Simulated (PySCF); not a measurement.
# Relativistic terms along the 2-electron series

Hartree-Fock calculated with PySCF 2.14 for the closed shells 1s1/2, each ion in its own even-tempered s, p basis with a Gaussian nucleus. DC is four-component Dirac-Coulomb; Gaunt and Breit enter at first order (for levels, after relaxing the spinors in their mean field); X2C-1e keeps the bare 1/r₁₂; QED is absent.

| ion | E(DC) (hartree) | DC − non-relativistic (hartree) | X2C-1e − DC (hartree) | Gaunt (hartree) | Breit (hartree) |
| --- | --- | --- | --- | --- | --- |
| C⁴⁺ | -32.376 | -0.01480 | 0.001222 | 0.002447 | 0.002447 |
| Ar¹⁶⁺ | -314.199 | -1.339 | 0.03668 | 0.07400 | 0.07400 |
| Cu²⁷⁺ | -832.308 | -9.328 | 0.1566 | 0.3184 | 0.3184 |
| Nb³⁹⁺ | -1693.957 | -38.50 | 0.4507 | 0.9213 | 0.9213 |
| Te⁵⁰⁺ | -2774.588 | -103.1 | 0.9426 | 1.923 | 1.923 |
| W⁷²⁺ | -5892.445 | -463.0 | 2.984 | 5.876 | 5.876 |
| Rn⁸⁴⁺ | -8245.243 | -903.7 | 5.116 | 9.635 | 9.635 |
| No¹⁰⁰⁺ | -12351.604 | -2013 | 10.22 | 17.38 | 17.38 |

Estimate the missing row, Eu⁶¹⁺.

The calculation gives E(DC) (hartree) -4160.889; DC − non-relativistic (hartree) -231.3; X2C-1e − DC (hartree) 1.741; Gaunt (hartree) 3.511; Breit (hartree) 3.511.

With what power of Z does each term grow between Z = 18 and Z = 102?

DC − non-relativistic: 4.22; X2C-1e − DC: 3.25; Gaunt: 3.15; Breit: 3.15. One-electron relativistic terms scale as Z⁴α² at low Z and faster as Zα grows; two-electron ones (picture change, Gaunt, Breit) as Z³α².

Time and hardware: 9 timed runs behind this took 36 s to 2.4 min of wall time each (median 90 s), on one thread of various AMD EPYC, Arm Neoverse and Intel Xeon processors. The hosts were shared with other jobs.
